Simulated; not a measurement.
AlMe2(SiH3) (C2H9AlSi), 13 atoms. Hardware: 4 threads of Arm Neoverse V1 on a shared host.

Correlated methods freeze 12 core orbitals.

Problem. How many basis functions does each of these runs have, and roughly what does it cost? PBE0-D4/def2-SVP, charge 0 singlet, energy with a search over starts; LDA (SPW92)/def2-TZVP, charge 0 singlet, energy and forces, from earlier orbitals; PBE0-D4/def2-SVP, charge 0 singlet, energy, from earlier orbitals; BLYP-D4/def2-TZVP, charge 0 singlet, energy, from earlier orbitals; PBE0-D4/def2-TZVPD, charge 0 singlet, energy, from earlier orbitals; BHLYP-D4/def2-TZVP, charge 0 singlet, energy, from earlier orbitals; ωB97M-V/def2-TZVP, charge 0 singlet, energy, from earlier orbitals; r2SCAN-D4/def2-TZVP, charge 0 triplet at the geometry of the charge 0 singlet, energy, from earlier orbitals; RPA@PBE/def2-TZVP, charge 0 singlet, energy, from earlier orbitals; CCSD(T)/def2-TZVPP, charge 0 singlet, energy, from earlier orbitals; HF/STO-3G, charge 0 singlet, energy; LC-ωPBE/def2-TZVP, charge 0 singlet, energy, from earlier orbitals.

Solution. Other jobs shared the machine, so times can vary by a factor of up to 3. A dash marks memory too small to be measured apart from the calling script's.

| run | functions | fitting or Cholesky vectors | wall time | peak host memory (GiB) |
| --- | --- | --- | --- | --- |
| HF/STO-3G, charge 0 singlet, energy | 37 | 444 | 0.1 s | – |
| PBE0-D4/def2-SVP, charge 0 singlet, energy, from earlier orbitals | 109 | 1260 | 0.95 s | – |
| LDA (SPW92)/def2-TZVP, charge 0 singlet, energy and forces, from earlier orbitals | 190 | 1267 | 1.3 s | – |
| PBE0-D4/def2-SVP, charge 0 singlet, energy with a search over starts | 109 | 1260 | 1.3 s | – |
| BLYP-D4/def2-TZVP, charge 0 singlet, energy, from earlier orbitals | 190 | 1267 | 1.6 s | – |
| LC-ωPBE/def2-TZVP, charge 0 singlet, energy, from earlier orbitals | 190 | 1267 | 2 s | – |
| BHLYP-D4/def2-TZVP, charge 0 singlet, energy, from earlier orbitals | 190 | 1408 | 2.2 s | – |
| PBE0-D4/def2-TZVPD, charge 0 singlet, energy, from earlier orbitals | 241 | 1397 | 3 s | 0.58 |
| RPA@PBE/def2-TZVP, charge 0 singlet, energy, from earlier orbitals | 190 | 1286 | 3.1 s | – |
| r2SCAN-D4/def2-TZVP, charge 0 triplet at the geometry of the charge 0 singlet, energy, from earlier orbitals | 190 | 1267 | 6.5 s | – |
| ωB97M-V/def2-TZVP, charge 0 singlet, energy, from earlier orbitals | 190 | 1267 | 7 s | – |
| CCSD(T)/def2-TZVPP, charge 0 singlet, energy, from earlier orbitals | 272 | 1541 | 7.2 min | 2.5 |
